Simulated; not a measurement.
Ideal-gas functions of ClH₄N₂OV, SMILES `[NH]=[V]([NH2])([OH])[Cl]` at 400 K and 1 bar, from a frequency run at PBE0-D4/def2-TZVP.

Molar mass 134.44 g/mol, point group C1 (symmetry number 1), electronic degeneracy 1, moments of inertia 138.008, 231.962, 248.576 u Å². Harmonic wavenumbers (cm⁻¹, unscaled): 167, 178, 214, 243, 268, 369, 405, 420, 441, 469, 523, 649, 667, 754, 814, 1103, 1531, 3561, 3619, 3693, 3910.

Use S(trans) = R[1.5 ln M + 2.5 ln T − 1.1517]; rotational temperatures θ = 24.2544 K / I; S(rot) = R[ln(√π/σ · √(T³/θAθBθC)) + 1.5]; for each mode x = 1.438777 ν̃/T, S = R[x/(eˣ − 1) − ln(1 − e⁻ˣ)] and H = RT x/(eˣ − 1); 1 cm⁻¹ = 0.0119627 kJ/mol; R = 8.31446 J/(mol·K).

**Question.** By hand: the entropy, in J/(mol·K).

**Answer.** Translation 176.1. Rotation: θ = 0.1757, 0.1046, 0.0976 K, giving 118.2. Vibration, mode by mode: 12.68, 12.16, 10.69, 9.69, 8.93, 6.55, 5.88, 5.63, 5.30, 4.89, 4.19, 2.93, 2.78, 2.17, 1.83, 0.80, 0.22, 0.00, 0.00, 0.00, 0.00, in all 97.3. Electronic 0.0. Sum 391.6 J/(mol·K).

**Question.** By hand: H − E and G − E in kJ/mol, counted from the electronic energy.

**Answer.** Zero-point energy ½ × 23998 × 0.0119627 = 143.5; thermal vibration 22.5; translation, rotation and pV give 4 RT = 13.3. H − E = 179.3 kJ/mol, and G − E = 179.3 − 400 × 391.6/1000 = 22.7 kJ/mol.

Vibration gives 25 % of the entropy. The sum counts one conformer and one mirror image; others add a mixing term.

Wall-clock times of runs on this molecule (9 atoms): PBE0-D4/def2-TZVP relaxation, 49 s; PBE0-D4/def2-TZVP vibrational analysis, 3.2 min. They ran on 4 threads of AMD EPYC 7R43. The hosts were shared, so the times are rough. The program was a development build.
